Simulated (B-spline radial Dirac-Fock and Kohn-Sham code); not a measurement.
Level of theory: relaxed Dirac-Fock hole states (ΔSCF) with Breit and QED corrections and a finite nucleus; a radial B-spline solver. Free neutral atoms.

Q: Order these X-ray lines by photon energy, lowest first.
A. U Kα1
B. Es Kβ2''
C. U Kβ3
D. Np Kβ2'
E. Am Kα1
F. Pa Kβ2'

A: A (98425.3 eV), E (106460.0 eV), C (110403.0 eV), F (111581.5 eV), D (117572.0 eV), B (136699.2 eV).

Values without a named source are computed, but for edge energies of neutral atoms, which are taken from tables.
